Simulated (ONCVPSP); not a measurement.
# Pu (Z = 94), ONCV: configuration errors across variants

* Element: plutonium
* Generator: ONCVPSP 4.0.1
* Type: optimised norm-conserving Vanderbilt (ONCV)
* Functional: PBEsol
* Relativity: scalar-relativistic
* Frozen core: [Xe] 4f14 5d10
* Valence charge: 16
* Reference configuration: 5f6 6s2 6p6 7s1 (charge +1)
* Partial waves: 6s+7s: rc 2.05 bohr, ncon 3, nbas 6, qcut 4.8 1/bohr, 2 projectors; 6p: rc 2.15 bohr, ncon 4, nbas 8, qcut 6.6 1/bohr, 2 projectors, debl 3.2 Ha; d scattering state at 0.1 Ha: rc 2.25 bohr, ncon 4, nbas 8, qcut 5 1/bohr, 2 projectors, debl 2.7 Ha; 5f: rc 1.40 bohr, ncon 3, nbas 8, qcut 14.1 1/bohr, 2 projectors, debl 1.4 Ha
* Local potential: polynomial inside 0.95 bohr (lpopt 5, dvloc0 0 Ha)
* Core correction: Teter function, parameters optimised by the program

In the d channel the program set the typed energies aside and used 0.050, 2.750 Ha.

All-electron excitation energies from the reference (eV): (1) 5f6 6s2 6p6 7s2 -6.357; (2) 5f6 6s2 6p6 7s0 11.649; (3) 5f5 6s2 6p6 7s0 33.337; (4) 5f6 6s2 6p5 7s2 20.572.

1 further variants failed, have other tests or too few solved ones, and are left out.

A true bound ghost makes a file unfit for plane-wave use even where its test errors are small: the radial tests pick states by their node count and pass the ghost by.

Errors AE − PS in meV (a dash: test not solved or not reliable):

```csv
change,(1),(2),(3),(4),bound ghosts,GHOST(+) flags above zero
base,+4.9,-7.8,-7.1,-59,"s, p","s, d"
s: qcut 3.1,+5.0,-8.2,-8.3,-67,"s, p",d
s: qcut 3.8,+5.0,-7.9,-8.1,-64,"s, p",d
s: qcut 5.2,+4.8,-7.8,-6.5,-57,"s, p","s, d"
s: qcut 5.8,+4.7,-7.9,-5.3,-55,"s, p","s, d"
s: qcut 6.3,+4.5,-8.1,-4.2,-53,"s, p","s, d"
```

Question: Give the same row for: s: qcut 4.4.

Answer: +4.9, -7.8, -7.7, -61; bound ghosts: s, p; GHOST(+) flags above zero: s, d.

Time and hardware: 7 timed runs behind this took 13 to 14 s of wall time each (median 13 s), on one thread (processor not recorded).
